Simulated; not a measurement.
Reactions of F2H4OSi2, SMILES `F[SiH2]O[SiH2]F`.

Isolated molecules relaxed with PBE0-D4/def2-TZVP; ΔE leaves out vibrations. CCSD(T)/CBS is the MP2 limit (def2-TZVPP, def2-QZVPP) plus CCSD(T) − MP2 in def2-TZVPP, frozen cores. This one scheme is used for every species. Functionals use def2-TZVPP. One conformer a species, not always the lowest.

```csv
reaction,B2PLYP (kcal/mol),ωB97X-V (kcal/mol),CCSD(T)/CBS(def2) (kcal/mol)
`F[SiH2]O[SiH2]F` + SiH₄ → `F[SiH2]O[SiH2][SiH3]` + H–F,40.9,38.4,38.0
`F[SiH2]O[SiH2]F` + `N[SiH3]` → `F[SiH2]N[SiH3]` + `O[SiH2]F`,11.6,10.9,10.9
`F[SiH2]O[SiH2]F` + HCl → `F[SiH2]Cl` + `O[SiH2]F`,5.8,5.2,5.9
`F[SiH2]O[SiH2]F` + `NC[SiH3]` → `F[SiH2]NC[SiH3]` + `O[SiH2]F`,15.0,13.7,14.1
```

Largest T1 diagnostic: 0.012, for `F[SiH2]O[SiH2][SiH3]`.

Wall-clock times of runs on species here: PBE0-D4/def2-TZVP vibrational analysis (9 runs), 1.2 s to 2.6 min each. They ran on 2 to 4 threads of AMD EPYC 7R13 or Arm Neoverse V2 (where recorded), plus one NVIDIA H100 GPU for one of the runs. Some shared hosts and GPUs; development build.
